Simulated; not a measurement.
Gas-phase electronic energies from the program, PBE0-D4/def2-TZVP geometries. CBS: MP2 limit from def2 TZ/QZ plus the TZ coupled-cluster correction, frozen cores. This one scheme is used for every species. Functionals use def2-TZVPP. B3LYP here is the variant with VWN-RPA as its local correlation; programs differ in this. For Br outer-core shells are correlated without core-valence functions, which leaves a few kJ/mol of doubt a bond. Scalar relativity is left out up to krypton. Each species was taken in one conformer, which may not be the lowest.

`CN(C)[Si](O)(O)O` + HBr → `CN(C)[Si](O)(O)Br` + H₂O  (ligand exchange at the Si–O bond)

`CN(C)[Si](O)(O)O`:

```xyz
16

C    -1.661    0.521   -0.286
N    -0.252    0.438    0.014
C     0.277    1.619    0.653
Si    0.701   -0.958   -0.163
O     2.222   -0.596   -0.646
O    -0.117   -1.883   -1.244
O     1.004   -1.796    1.215
H    -2.264    0.660    0.623
H    -1.869    1.373   -0.947
H    -1.997   -0.385   -0.789
H     1.347    1.510    0.837
H    -0.214    1.818    1.616
H     0.134    2.507    0.022
H     2.293   -0.194   -1.512
H     0.106   -2.815   -1.243
H     0.290   -1.820    1.852
```

HBr:

Z-matrix (Å, degrees):
```
Br
H 1 1.420
```

`CN(C)[Si](O)(O)Br`:

```xyz
15

C     0.993   -0.210    1.415
N     0.216   -0.390    0.209
C     0.685   -1.473   -0.627
Si   -0.837    0.790   -0.363
O    -1.873    0.074   -1.396
O    -1.517    1.518    0.926
Br    0.130    2.456   -1.547
H     0.974   -1.126    2.016
H     2.042    0.024    1.191
H     0.578    0.597    2.019
H     0.047   -1.582   -1.504
H     0.660   -2.417   -0.071
H     1.717   -1.308   -0.963
H    -2.141    0.586   -2.160
H    -1.673    2.461    0.854
```

H₂O:

Cartesian coordinates in Å:
```
O -0.224 -0.256 0.189
H 0.330 0.429 0.570
H -0.106 -0.173 -0.759
```

```
             level  ΔE (kJ/mol)  difference from CCSD(T)/CBS
            PBE-D4         -8.1                         -5.4
         revPBE-D4         -8.9                         -6.2
         r2SCAN-D4          0.1                          2.8
          B3LYP-D4          1.9                          4.6
          BHLYP-D4          3.9                          6.6
           ωB97X-V          2.2                          4.9
            B2PLYP          5.4                          8.1
              BLYP          7.0                          9.7
              PBE0         -2.9                         -0.2
             BHLYP         10.9                         13.6
       HF/def2-SVP         14.4                         17.1
  CCSD(T)/def2-SVP          9.4                         12.1
     HF/def2-TZVPP         13.8                         16.5
   CCSD/def2-TZVPP          7.7                         10.4
SCS-MP2/def2-QZVPP         -0.4                          2.3
      HF/CBS(def2)         14.8                         17.5
       CCSD(T)/CBS         -2.7                            0
```

**Question.** What do rigid-rotor, harmonic-oscillator terms from PBE0-D4/def2-TZVP frequencies (298.15 K, 1 bar) make of the CCSD(T)/CBS value? (Estimate.)

**Answer.** The program gave: ΔZPE = +6.5 kJ/mol, ΔH = +5.2 kJ/mol, ΔS = 2 J/(mol·K), ΔG = +4.6 kJ/mol. Modes under 50 cm⁻¹ make the entropy rough.

Largest T1 diagnostic among the species: 0.011.

From BLYP to BHLYP (50 % exact exchange), in def2-TZVPP and without D4, ΔE moves by +3.9 kJ/mol. Leaving LDA and LC-ωPBE aside and taking each functional with its dispersion term where it has one, the values, not all of them listed here, spread over 17.8 kJ/mol, from revPBE-D4 to CAM-B3LYP-D4. LDA lies +5.5 kJ/mol from PBE without D4. The D4 term adds −6.0 kJ/mol with B3LYP and −3.2 kJ/mol with PBE0; it sums over pairs of atoms, weighted by their polarisabilities, and B3LYP, whose exchange is more repulsive, gets the larger term.

Wall-clock times of runs on species here (2 to 16 atoms): revPBE-D4/def2-TZVPP single point (4 runs), 0.2 to 8 s each on 2 to 3 threads, plus one NVIDIA H100 GPU for 2 of the runs; r2SCAN-D4/def2-TZVPP single point (4 runs), 0.45 to 8.5 s each on 2 to 3 threads, plus one NVIDIA H100 GPU for 2 of the runs; wB97X-V/def2-TZVPP single point (4 runs), 0.5 to 14 s each on 2 to 3 threads, plus one NVIDIA H100 GPU for 2 of the runs; LC-wPBE/def2-TZVPP single point (3 runs), 0.55 to 9 s each on 2 to 3 threads, plus one NVIDIA H100 GPU for 2 of the runs; CCSD(T)/def2-TZVPP single point (4 runs), 0.3 to 29 s each on 2 to 3 threads, plus one NVIDIA H100 GPU for 2 of the runs; PBE0-D4/def2-TZVP vibrational analysis (4 runs), 0.8 s to 3.2 min each on 2 to 3 threads, plus one NVIDIA H100 GPU for 2 of the runs. The processor was AMD EPYC 7R13 (where recorded). Some hosts and some GPUs were shared, so the times are rough. The program was a development build.
